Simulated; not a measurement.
`c1sc(-c2sc(-c3sc(-c4sc(-c5sc(-c6sc(-c7sc(-c8scc9c8OCCO9)c8c7OCCO8)c7c6OCCO7)c6c5OCCO6)c5c4OCCO5)c4c3OCCO4)c3c2OCCO3)c2c1OCCO2`. The state is a triplet with charge 0. Geometry PBE-D4/def2-SVP, that of the neutral singlet; atoms count from 1.

Cartesian coordinates in Å:
```
C 1.241 1.008 -14.087
S -0.293 0.473 -13.471
C 0.185 0.761 -11.801
C -0.693 0.529 -10.690
S -0.236 0.884 -9.030
C -1.786 0.341 -8.393
C -2.035 0.348 -6.979
S -0.728 0.043 -5.837
C -1.788 0.225 -4.441
C -1.318 0.117 -3.095
S -2.389 0.273 -1.702
C -1.070 0.020 -0.558
C -1.263 0.058 0.858
S 0.068 -0.076 2.004
C -0.999 0.083 3.398
C -0.468 0.019 4.729
S 0.955 -0.962 5.074
C 0.989 -0.478 6.767
C 1.974 -0.955 7.687
S 1.966 -0.519 9.396
C 3.390 -1.500 9.736
C 3.977 -1.576 11.043
S 5.436 -2.503 11.378
C 5.441 -2.043 13.054
C 4.375 -1.215 13.352
C 3.546 -0.952 12.215
O 2.433 -0.159 12.275
C 2.416 0.650 13.452
C 2.783 -0.174 14.681
O 4.115 -0.682 14.584
C 3.828 -2.122 8.566
C 3.042 -1.816 7.424
O 3.308 -2.326 6.183
C 4.196 -3.445 6.243
C 5.368 -3.161 7.176
O 4.916 -2.950 8.516
C -0.083 0.381 7.025
C -0.892 0.671 5.890
O -1.938 1.548 5.943
C -1.908 2.354 7.120
C -1.611 1.512 8.355
O -0.314 0.921 8.260
C -2.321 0.244 2.974
C -2.460 0.240 1.557
O -3.667 0.378 0.928
C -4.682 0.856 1.812
C -4.630 0.109 3.140
O -3.394 0.340 3.813
C 0.127 -0.177 -1.252
C -0.011 -0.123 -2.662
O 1.044 -0.292 -3.517
C 2.175 -0.872 -2.864
C 2.431 -0.202 -1.519
O 1.327 -0.398 -0.633
C -3.090 0.483 -4.877
C -3.230 0.566 -6.292
O -4.414 0.891 -6.889
C -5.524 0.707 -6.013
C -5.246 1.315 -4.642
O -4.136 0.669 -4.015
C -2.613 -0.077 -9.437
C -2.000 0.041 -10.719
O -2.629 -0.319 -11.879
C -4.036 -0.490 -11.697
C -4.319 -1.292 -10.433
O -3.863 -0.602 -9.271
C 1.490 1.251 -11.771
C 2.088 1.391 -13.065
O 3.360 1.864 -13.234
C 4.109 1.842 -12.017
C 3.291 2.389 -10.853
O 2.142 1.573 -10.613
H 1.448 1.010 -15.162
H 6.217 -2.404 13.737
H 1.390 1.057 13.543
H 3.130 1.499 13.340
H 2.747 0.450 15.595
H 2.060 -1.015 14.795
H 4.551 -3.625 5.209
H 3.645 -4.348 6.595
H 6.064 -4.022 7.207
H 5.924 -2.263 6.818
H -1.136 3.152 7.019
H -2.904 2.833 7.201
H -1.610 2.136 9.270
H -2.384 0.717 8.464
H -5.651 0.692 1.302
H -4.549 1.949 1.989
H -4.770 -0.982 2.958
H -5.432 0.460 3.820
H 3.039 -0.734 -3.543
H 2.008 -1.964 -2.715
H 2.608 0.888 -1.669
H 3.318 -0.642 -1.022
H -5.747 -0.380 -5.904
H -6.392 1.201 -6.491
H -5.039 2.405 -4.750
H -6.114 1.181 -3.967
H -4.411 -1.018 -12.595
H -4.534 0.505 -11.632
H -3.823 -2.289 -10.506
H -5.408 -1.448 -10.303
H 5.010 2.463 -12.187
H 4.433 0.800 -11.787
H 3.884 2.387 -9.918
H 2.973 3.435 -11.074
```

Single mean-field runs in def2-SVP are fitted with def2-universal-jkfit. At PBE0-D4/def2-SVP a singlet of charge 0 lies 1.55 eV below the triplet at the same geometry.

Question: Estimate the Mulliken populations of the heavy atoms from the PBE0/def2-SVP orbitals of the program.

Answer: 
```json
{"atom": "C1", "charge (e)": "-0.18", "spin (α − β)": "0.07"}
{"atom": "S2", "charge (e)": "0.14", "spin (α − β)": "0.01"}
{"atom": "C3", "charge (e)": "-0.15", "spin (α − β)": "-0.05"}
{"atom": "C4", "charge (e)": "-0.13", "spin (α − β)": "0.13"}
{"atom": "S5", "charge (e)": "0.17", "spin (α − β)": "0.01"}
{"atom": "C6", "charge (e)": "-0.19", "spin (α − β)": "-0.09"}
{"atom": "C7", "charge (e)": "-0.18", "spin (α − β)": "0.26"}
{"atom": "S8", "charge (e)": "0.16", "spin (α − β)": "0.02"}
{"atom": "C9", "charge (e)": "-0.14", "spin (α − β)": "-0.04"}
{"atom": "C10", "charge (e)": "-0.13", "spin (α − β)": "0.28"}
{"atom": "S11", "charge (e)": "0.17", "spin (α − β)": "0.04"}
{"atom": "C12", "charge (e)": "-0.13", "spin (α − β)": "0.20"}
{"atom": "C13", "charge (e)": "-0.13", "spin (α − β)": "0.06"}
{"atom": "S14", "charge (e)": "0.15", "spin (α − β)": "0.03"}
{"atom": "C15", "charge (e)": "-0.17", "spin (α − β)": "0.29"}
{"atom": "C16", "charge (e)": "-0.19", "spin (α − β)": "-0.08"}
{"atom": "S17", "charge (e)": "0.17", "spin (α − β)": "0.02"}
{"atom": "C18", "charge (e)": "-0.13", "spin (α − β)": "0.18"}
{"atom": "C19", "charge (e)": "-0.14", "spin (α − β)": "-0.08"}
{"atom": "S20", "charge (e)": "0.20", "spin (α − β)": "0.01"}
{"atom": "C21", "charge (e)": "-0.14", "spin (α − β)": "0.12"}
{"atom": "C22", "charge (e)": "-0.16", "spin (α − β)": "-0.05"}
{"atom": "S23", "charge (e)": "0.14", "spin (α − β)": "0.01"}
{"atom": "C24", "charge (e)": "-0.18", "spin (α − β)": "0.06"}
{"atom": "C25", "charge (e)": "0.20", "spin (α − β)": "-0.03"}
{"atom": "C26", "charge (e)": "0.14", "spin (α − β)": "0.06"}
{"atom": "O27", "charge (e)": "-0.36", "spin (α − β)": "0.01"}
{"atom": "C28", "charge (e)": "0.13", "spin (α − β)": "0.00"}
{"atom": "C29", "charge (e)": "0.13", "spin (α − β)": "0.00"}
{"atom": "O30", "charge (e)": "-0.35", "spin (α − β)": "0.00"}
{"atom": "C31", "charge (e)": "0.15", "spin (α − β)": "-0.06"}
{"atom": "C32", "charge (e)": "0.15", "spin (α − β)": "0.10"}
{"atom": "O33", "charge (e)": "-0.36", "spin (α − β)": "0.01"}
{"atom": "C34", "charge (e)": "0.13", "spin (α − β)": "0.00"}
{"atom": "C35", "charge (e)": "0.13", "spin (α − β)": "0.00"}
{"atom": "O36", "charge (e)": "-0.36", "spin (α − β)": "0.00"}
{"atom": "C37", "charge (e)": "0.11", "spin (α − β)": "-0.08"}
{"atom": "C38", "charge (e)": "0.22", "spin (α − β)": "0.13"}
{"atom": "O39", "charge (e)": "-0.34", "spin (α − β)": "0.02"}
{"atom": "C40", "charge (e)": "0.13", "spin (α − β)": "0.00"}
{"atom": "C41", "charge (e)": "0.13", "spin (α − β)": "0.00"}
{"atom": "O42", "charge (e)": "-0.36", "spin (α − β)": "-0.01"}
{"atom": "C43", "charge (e)": "0.22", "spin (α − β)": "-0.07"}
{"atom": "C44", "charge (e)": "0.11", "spin (α − β)": "0.17"}
{"atom": "O45", "charge (e)": "-0.35", "spin (α − β)": "0.03"}
{"atom": "C46", "charge (e)": "0.13", "spin (α − β)": "0.00"}
{"atom": "C47", "charge (e)": "0.13", "spin (α − β)": "0.00"}
{"atom": "O48", "charge (e)": "-0.34", "spin (α − β)": "0.00"}
{"atom": "C49", "charge (e)": "0.15", "spin (α − β)": "0.09"}
{"atom": "C50", "charge (e)": "0.15", "spin (α − β)": "0.00"}
{"atom": "O51", "charge (e)": "-0.35", "spin (α − β)": "0.01"}
{"atom": "C52", "charge (e)": "0.13", "spin (α − β)": "0.00"}
{"atom": "C53", "charge (e)": "0.13", "spin (α − β)": "0.00"}
{"atom": "O54", "charge (e)": "-0.35", "spin (α − β)": "0.02"}
{"atom": "C55", "charge (e)": "0.12", "spin (α − β)": "0.19"}
{"atom": "C56", "charge (e)": "0.22", "spin (α − β)": "-0.10"}
{"atom": "O57", "charge (e)": "-0.34", "spin (α − β)": "-0.01"}
{"atom": "C58", "charge (e)": "0.13", "spin (α − β)": "0.00"}
{"atom": "C59", "charge (e)": "0.13", "spin (α − β)": "0.00"}
{"atom": "O60", "charge (e)": "-0.35", "spin (α − β)": "0.03"}
{"atom": "C61", "charge (e)": "0.23", "spin (α − β)": "0.11"}
{"atom": "C62", "charge (e)": "0.11", "spin (α − β)": "-0.06"}
{"atom": "O63", "charge (e)": "-0.36", "spin (α − β)": "0.00"}
{"atom": "C64", "charge (e)": "0.13", "spin (α − β)": "0.00"}
{"atom": "C65", "charge (e)": "0.13", "spin (α − β)": "0.00"}
{"atom": "O66", "charge (e)": "-0.34", "spin (α − β)": "0.01"}
{"atom": "C67", "charge (e)": "0.14", "spin (α − β)": "0.06"}
{"atom": "C68", "charge (e)": "0.20", "spin (α − β)": "-0.03"}
{"atom": "O69", "charge (e)": "-0.35", "spin (α − β)": "0.00"}
{"atom": "C70", "charge (e)": "0.13", "spin (α − β)": "0.00"}
{"atom": "C71", "charge (e)": "0.13", "spin (α − β)": "0.00"}
{"atom": "O72", "charge (e)": "-0.36", "spin (α − β)": "0.01"}
```
Mulliken values depend strongly on the basis.

Question: Where does the spin sit?

Answer: Summed by element: C 1.73, S 0.14, O 0.12, H 0.01, of 2 unpaired in all. Largest on single atoms: C15 0.29, C10 0.28, C7 0.26.

Question: And the Mayer bond orders between heavy atoms (over 0.3, the first 40 of 87)?

Answer: C1–S2 1.11 (1.74 Å); C1–C68 1.51 (1.38 Å); S2–C3 1.12 (1.76 Å); C3–C4 1.23 (1.43 Å); C3–C67 1.43 (1.40 Å); C4–S5 1.09 (1.76 Å); C4–C62 1.44 (1.40 Å); S5–C6 1.08 (1.76 Å); C6–C7 1.17 (1.44 Å); C6–C61 1.45 (1.40 Å); C7–S8 1.07 (1.76 Å); C7–C56 1.41 (1.40 Å); S8–C9 1.06 (1.76 Å); C9–C10 1.39 (1.43 Å); C9–C55 1.32 (1.40 Å); C10–S11 1.03 (1.76 Å); C10–C50 1.27 (1.40 Å); S11–C12 1.03 (1.76 Å); C12–C13 1.44 (1.43 Å); C12–C49 1.25 (1.40 Å); C13–S14 1.04 (1.76 Å); C13–C44 1.27 (1.40 Å); S14–C15 1.05 (1.76 Å); C15–C16 1.22 (1.43 Å); C15–C43 1.35 (1.40 Å); C16–S17 1.07 (1.76 Å); C16–C38 1.40 (1.40 Å); S17–C18 1.08 (1.76 Å); C18–C19 1.27 (1.43 Å); C18–C37 1.40 (1.40 Å); C19–S20 1.08 (1.76 Å); C19–C32 1.41 (1.40 Å); S20–C21 1.08 (1.76 Å); C21–C22 1.23 (1.43 Å); C21–C31 1.44 (1.40 Å); C22–S23 1.12 (1.76 Å); C22–C26 1.43 (1.40 Å); S23–C24 1.11 (1.74 Å); C24–C25 1.51 (1.38 Å); C25–C26 1.19 (1.43 Å).
